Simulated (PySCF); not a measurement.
# ³³S chemical shifts

PySCF calculation with coordinates at the GFN2-xTB level and NMR shieldings at PBE0/pcSseg-1/GIAO; no solvent model, fast rotation and ring inversion assumed for equivalent nuclei, a single conformation, relativity neglected.

Shieldings were converted by a linear fit to measured shifts: ³³S: δ = 158.28 − 0.937σ (rms 33.3 ppm, 20 shifts vs sulfate, solution or neat liquid). Occasional misses reach two or three times the rms, and more in compound classes unlike the fitted ones.

Give the ³³S shifts of `Cc1snnc1C1CC1`, `Cc1nnsc1C1CC1`, `Cc1nsnc1C1CC1`, `CSc1csc(C)p1`, `COc1nnsc1C=O`, `C=Cc1nnsc1CC`.

Results:


```json
{"compound": "Cc1snnc1C1CC1", "environment": "aromatic ring sulfur", "δ (ppm)": "206"}
{"compound": "Cc1nnsc1C1CC1", "environment": "aromatic ring sulfur", "δ (ppm)": "175"}
{"compound": "Cc1nsnc1C1CC1", "environment": "aromatic ring sulfur", "δ (ppm)": "158"}
{"compound": "[CH3:1][S:2][c:3]1[cH:4][s:5][c:6]([CH3:7])[p:8]1", "environment": "S5: aromatic ring sulfur", "δ (ppm)": "10"}
{"compound": "[CH3:1][S:2][c:3]1[cH:4][s:5][c:6]([CH3:7])[p:8]1", "environment": "S2: sulfide sulfur", "δ (ppm)": "-279"}
{"compound": "COc1nnsc1C=O", "environment": "aromatic ring sulfur", "δ (ppm)": "197"}
{"compound": "C=Cc1nnsc1CC", "environment": "aromatic ring sulfur", "δ (ppm)": "205"}
```

Cost: 6 timed runs behind this (PBE0/pcSseg-1 NMR shielding; inputs of 13 to 17 atoms) took 31 s to 2 min of wall time each (median 64 s), on one thread of Arm Neoverse N1 or Arm Neoverse V1 (where recorded). Some hosts were shared with other jobs, which can slow a run.
